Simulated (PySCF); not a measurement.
## Worked example: the barrier

An elementary step of C$_{3}$H$_{8}$Si, closed shell (CH₆Si ([CH3][SiH3]) + C₂H₂ (C#C) → C₃H₈Si (C=CC[SiH3]); bonds formed: C2–C7, C6–H10; bonds broken: C2–H10). “Start” is the structure reached by relaxing down from the saddle towards the reactants; PBE0-D4/def2-TZVP structures. The saddle:

```xyz
12
angstrom
Si -0.8603 0.4458 0.9019
C -0.0860 -1.0883 0.0113
H -1.9310 1.2240 0.2056
H -1.7563 -0.4433 1.7795
H -0.0818 1.1056 1.9911
C 0.5273 1.1811 -0.5929
C 1.0623 0.0199 -0.9545
H 0.2884 -1.9616 0.5625
H -0.6572 -1.4399 -0.8452
H 1.2022 -0.7083 -0.0359
H 0.6962 2.0576 -1.2198
H 1.5962 -0.3926 -1.8035
```

Computed with PySCF 2.14 with density fitting (its default auxiliary sets; JK sets also for MP2 and CCSD(T)) (basis: def2-TZVPP and def2-QZVPP); correlated methods freeze the cores.

Energies in eV:

| quantity | saddle | start |
| --- | --- | --- |
| Hartree–Fock, triple zeta (X = 3) | -11075.74895 | -11079.73899 |
| Hartree–Fock, quadruple zeta (X = 4) | -11076.14829 | -11080.13566 |
| MP2 correlation, X = 3 | -17.58662 | -17.07954 |
| MP2 correlation, X = 4 | -18.62697 | -18.11856 |
| CCSD(T) correlation, X = 3 | -19.89005 | -19.30516 |

Q: Work out the barrier at the basis limit: extrapolate Hartree–Fock as E(X) = E∞ + A exp(−7.88 √X) and the MP2 correlation as E(X) = E∞ + B X^−2.97 (the exponents that Neese and Valeev fitted for def2-TZVPP and QZVPP), then add CCSD(T) − MP2 in triple zeta.

A: Each step is linear, so take the differences first (saddle − start): Hartree–Fock 3.99004 (X = 3) and 3.98737 (X = 4); MP2 correlation -0.50708 and -0.50841; CCSD(T) correlation -0.58489.
Two points give E∞ = E(4) + w [E(4) − E(3)], with w = 1/(exp(7.88 (2 − √3)) − 1) = 0.1377 for Hartree–Fock and w = 1/((4/3)^2.97 − 1) = 0.7407 for the correlation.
Hartree–Fock: 3.98737 + 0.1377 × (-0.00267) = 3.9870 eV.
MP2 correlation: -0.50841 + 0.7407 × (-0.00133) = -0.5094 eV.
CCSD(T) − MP2: -0.58489 − (-0.50708) = -0.0778 eV.
Sum: 3.9870 + (-0.5094) + (-0.0778) = 3.3998 eV, or 78.40 kcal/mol. Plain CCSD(T) in triple zeta gives 3.4051 eV, so the larger basis shifts the result by -0.0053 eV.

T1 diagnostic: at most 0.017.

Labels in which every atom is bracketed show which atoms are joined, not bond orders.

For scale, one of the runs: CCSD(T)/def2-TZVPP, 247 basis functions, launched by `OMP_NUM_THREADS=4 python run.py`. The run took 17 min on 4 CPU threads of an Arm Neoverse V2 (shared host), with 4.7 GiB of host memory at its peak.
